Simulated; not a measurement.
Values are calculated unless marked as measured or tabulated.
Species: Cm XXXII. Configuration: [Kr] 4d10 4f14 5s2 5p3. Level of theory: non-relativistic Kohn-Sham, LB94 model potential, spin-polarised, spherical densities, point nucleus; open shells are filled with parallel spins first (spin-orbit coupling, left out, can overturn this in heavy ions); relativity is left out, which matters for an element this heavy (a radial shooting solver on a logarithmic mesh with Libxc functionals).

Normalised radial functions P(r) = r R(r), r in bohr:

r            4d up  5s down
0.0007715   0.0000   0.0668
0.001005    0.0000   0.0850
0.001308    0.0001   0.1074
0.00169     0.0001   0.1335
0.0022      0.0003   0.1650
0.002865    0.0006   0.2006
0.003731    0.0014   0.2382
0.004819    0.0029   0.2728
0.006275    0.0061   0.2999
0.008171    0.0126   0.3076
0.01064     0.0257   0.2815
0.01385     0.0513   0.2054
0.0179      0.0974   0.0729
0.0233      0.1814  -0.1198
0.03035     0.3211  -0.3320
0.03951     0.5314  -0.4808
0.05104     0.7950  -0.4551
0.06646     1.0669  -0.1725
0.08654     1.1943   0.3032
0.1127      0.9740   0.6727
0.1456      0.3001   0.5513
0.1895     -0.7404  -0.1551
0.2468     -1.6658  -0.8889
0.3214     -1.9633  -0.7927
0.4151     -1.5581   0.2436
0.5406     -0.8270   1.3556
0.7039     -0.2777   1.4900
0.9166     -0.0531   0.8181
1.184      -0.0053   0.2388
1.542      -0.0002   0.0305
2.007      0.0000   0.0014

4d up: eigenvalue -1742.5 eV, 1 radial node at r = 0.158 bohr, <r> = 0.334 bohr, 90 % of the charge inside 0.489 bohr. 5s down: eigenvalue -1061.4 eV, 4 radial nodes at r = 0.0199, 0.0736, 0.181, 0.395 bohr, <r> = 0.637 bohr, 90 % of the charge inside 0.884 bohr.

Timing: the run behind this took 0.26 s (wall time) on one thread (processor not recorded).
